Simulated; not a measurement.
**A rate constant, worked out**

An elementary step of TiNH3OF2, closed shell (TiNH₃OF₂ ([NH2][Ti]([OH])([F])[F]) → TiNHF₂ ([NH][Ti]([F])[F]) + H₂O (still joined by a long Ti–O bond); Ti–O, N–H broken or loosened, O–H formed or tightened). The start structure is the reactant molecule, and the electronic barrier above it is 1.978 eV by CCSD(T) at an estimated basis limit (MP2 extrapolated from triple and quadruple zeta, plus CCSD(T) − MP2 in triple zeta). Computed with an electronic-structure code (basis: def2-TZVPP and def2-QZVPP); correlated methods freeze the cores. Extrapolation: Hartree–Fock as exp(−7.88 √X), correlation as X^−2.97. Harmonic wavenumbers at PBE0-D4/def2-TZVP, in cm⁻¹:

Start: 100, 128, 191, 204, 210, 223, 263, 363, 399, 543, 700, 757, 762, 829, 1520, 3565, 3672, 3951.

Saddle: 1389i, 104, 156, 205, 229, 300, 426, 490, 566, 611, 692, 709, 766, 996, 1254, 1961, 3657, 3875.

**Question.** Work out the transition-state-theory rate constant at 800 K from these numbers alone (harmonic vibrations; rotation, path degeneracy and anharmonicity left out), and the Wigner tunnelling factor. Use 1 cm⁻¹ = 1.2398 × 10⁻⁴ eV and k_B = 8.617 × 10⁻⁵ eV/K.

**Answer.** Zero-point energies, half the sums: start 18380/2 cm⁻¹ = 1.1394 eV; saddle, real modes only, 16997/2 cm⁻¹ = 1.0537 eV.
Barrier with zero-point energy: 1.978 + 1.0537 − 1.1394 = 1.8923 eV.
k_BT = 0.06894 eV, so the barrier is 27.45 k_BT.
Vibrational partition functions from the zero-point level, ln q = −Σ ln(1 − exp(−hν/k_BT)): start 12.168, saddle 9.611.
k = (k_BT/h) exp(ln q‡ − ln q) exp(−E0/k_BT), with log₁₀(k_BT/h in s⁻¹) = 13.22: log₁₀ k = 13.22 + (-2.557 − 27.45)/2.3026 = 0.19, so k ≈ 2 × 10^(0) s⁻¹.
Wigner factor: 1 + (hν‡/k_BT)²/24 = 1 + (2.50)²/24 = 1.26. A change of 1 kcal/mol (0.043 eV) in the barrier would change k by a factor of 1.9 at this temperature.

T1 diagnostic: at most 0.026. The T1 diagnostic is large here, which may signal multireference character or strong orbital relaxation, so CCSD(T) is less sure. The restricted Hartree–Fock reference is unstable towards an unrestricted one at one or more of these structures.

Labels in which every atom is bracketed show which atoms are joined, not bond orders.

For scale, one of the runs: CCSD(T)/def2-TZVPP, 230 basis functions, launched by `dft run in.yaml --threads 8 --pin off --events-out ev --progress --plain --max-ram 19148MiB`. Time: 84 s of wall clock on 8 CPU threads of a Oxide Virtual Turin-like; the host was shared. Peak host memory: 4.6 GiB.
